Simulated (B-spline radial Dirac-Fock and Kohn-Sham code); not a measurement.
# Internal conversion coefficients of No at 274 keV

Z = 102 (nobelium), transition energy 274 keV. Level of theory: a Dirac-Hartree-Slater potential of the neutral atom with a Latter tail (no hole, which puts coefficients of high multipoles low close above an edge), finite nucleus with surface currents; an atomic code on a B-spline grid. Subshells that would emit electrons below 1 keV are left out.

| subshell | electron energy (keV) | E5 | M1 | M2 | M4 | M5 |
| --- | --- | --- | --- | --- | --- | --- |
| K | 123.99 | 0.869 | 2.47 | 6.06 | 17.1 | 28.3 |
| L1 | 244.72 | 8.47 | 0.479 | 2.00 | 25.6 | 94.0 |
| L2 | 245.57 | 74.9 | 0.0769 | 0.349 | 7.27 | 31.8 |
| L3 | 252.12 | 14.0 | 0.00153 | 0.192 | 31.1 | 215 |
| M1 | 266.35 | 3.21 | 0.117 | 0.531 | 8.28 | 33.8 |
| M2 | 266.76 | 25.4 | 0.0212 | 0.102 | 2.41 | 11.3 |
| M3 | 268.31 | 4.59 | 0.000438 | 0.0593 | 10.9 | 81.3 |
| M4 | 268.96 | 2.68 | 1.90e-05 | 0.00117 | 0.291 | 2.73 |
| M5 | 269.26 | 1.13 | 1.06e-05 | 5.87e-05 | 0.304 | 5.08 |
| total |  | 150 | 3.22 | 9.57 | 112 | 558 |

Question: For a pure M5 transition, what fraction of decays emits a photon?

Answer: 1/(1 + α) = 0.00179 with the total α = 558; the total includes the outer subshells that are not listed.

Values without a named source are computed, but for edge energies of neutral atoms, which are taken from tables.
